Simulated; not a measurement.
`[SiH3][SiH]1[CH2][AlH]1`. Total charge 0; spin multiplicity 1.

Z-matrix (Å, degrees):
```
Si
Si 1 2.324
H 1 1.488 2 111.5
H 1 1.491 2 113.3 3 122.6
H 1 1.491 2 107.7 3 -118.5
C 2 1.935 1 111.4 3 162.0
Al 2 2.327 1 115.3 3 103.5
H 2 1.491 1 113.4 3 -63.5
H 6 1.089 2 118.8 1 19.3
H 6 1.097 2 111.8 1 147.6
H 7 1.580 2 164.5 1 -78.8
```

Q: List the harmonic frequencies (cm⁻¹, unscaled) at PBE0-D4/def2-TZVP. (An estimate is asked.)

A: Computed: 48, 118, 124, 316, 347, 391, 425, 444, 480, 541, 557, 620, 657, 738, 821, 849, 885, 932, 941, 1345, 1939, 2188, 2196, 2203, 2220, 3053, 3146.

Q: Is this a minimum?

A: Yes, all 27 modes are real.

Q: Give the ideal-gas thermochemistry at 298.15 K and 1 bar (rigid rotor, harmonic oscillator; point group C1, symmetry number 1).

A: Zero-point energy 170.6 kJ/mol; H(298) − E = 194.1 kJ/mol; entropy 363.7 J/(mol·K), of which translation 166.6, rotation 113.9, vibration 83.2; G(298) − E = 85.7 kJ/mol. Modes under 100 cm⁻¹ are hindered rotations or soft bends, so the harmonic entropy is rough.

Wall times of runs on this molecule (11 atoms): PBE0-D4/def2-TZVP relaxation, 36 s; PBE0-D4/def2-TZVP vibrational analysis, 3.8 min. They ran on 2 threads of AMD EPYC 7B13. The hosts were shared, and the program was a development build.
